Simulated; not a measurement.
Coupled-cluster diagnostics for BC₇.

Geometry of the doublet (PBE-D4/def2-SVP):

```xyz
8

B    -0.032   -0.872    0.988
C    -1.259    0.055    1.022
C    -0.452    0.967   -1.239
C    -0.899   -1.336   -0.194
C     0.790    1.073   -0.994
C     1.584    0.463   -0.060
C     1.422   -0.390    0.866
C    -1.154    0.041   -0.388
```

Correlated methods freeze 8 core orbitals. In CCSD on the charge 0 doublet the largest single amplitude is 0.18, so its Hartree–Fock determinant may place the open shell otherwise than the density functionals do. Another isomer (doublet) lies 3.22 eV lower at PBE0-D4/def2-TZVP; other spin states weren't run for this one.

Question: Estimate the CCSD(T) correlation energy, the shares of MP2 and (T), T1 and the reference's ⟨S²⟩ for: charge 0, doublet, own geometry in def2-SVP; and the rough time on 4 threads of Arm Neoverse V2 on a shared host.

Answer: 
```
                          state     basis  correlation (eV)  MP2 share (%)  (T) share (%)     T1  ⟨S²⟩ (pure)  wall time                                                                  remarks
charge 0, doublet, own geometry  def2-SVP           -26.018           80.8            6.5  0.090  3.24 (0.75)       35 s  flagged by the program, large T1 (0.090), spin-contaminated (⟨S²⟩ 3.24)
```
Customary marks for T1 are 0.02 (closed shells), 0.045 (open shells) and about 0.05 (3d metals). T1 exceeds 0.02 in 1 of 1 rows and 0.045 in 1; the higher it lies, the less the single-reference result can be trusted.
